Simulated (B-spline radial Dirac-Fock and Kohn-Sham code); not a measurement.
## Scattering functions of Pb⁷⁴⁺

System: Pb⁷⁴⁺, [He] 2s2 2p4.

Level of theory: relativistic Hartree-Fock (Dirac-Fock) wave functions, averaged over the configuration; a radial atomic solver. f₀ is the Fourier transform of the spherical electron density, S the Waller-Hartree incoherent function, and s = sin θ/λ. The electron scattering factor follows from the Mott-Bethe formula f_e = 0.023934 Å⁻¹·(Z − f₀)/s².

```csv
s (Å⁻¹),f₀,S,f_e (Å)
0,8.000,0.000,–
0.1,7.998,0.003,177.117
0.12,7.997,0.004,122.999
0.13,7.997,0.004,104.805
0.16,7.995,0.007,69.189
0.18,7.993,0.009,54.669
0.21,7.991,0.012,40.166
0.25,7.987,0.016,28.343
0.29,7.983,0.022,21.065
0.34,7.976,0.030,15.326
0.39,7.969,0.040,11.649
0.46,7.957,0.056,8.375
0.53,7.942,0.074,6.310
0.62,7.921,0.101,4.612
0.72,7.894,0.135,3.421
0.84,7.856,0.183,2.515
0.98,7.805,0.248,1.849
1.14,7.738,0.332,1.368
1.33,7.647,0.447,1.006
1.55,7.526,0.598,0.742
1.81,7.364,0.798,0.545
2.11,7.153,1.054,0.402
2.45,6.889,1.371,0.299
```

f₀ starts at the number of electrons, 8. The sum of ⟨r²⟩ over the electrons is 0.02797 bohr². For an ion f_e diverges as s goes to zero, because of the net charge.

Values without a named source are computed, but for edge energies of neutral atoms, which are taken from tables.
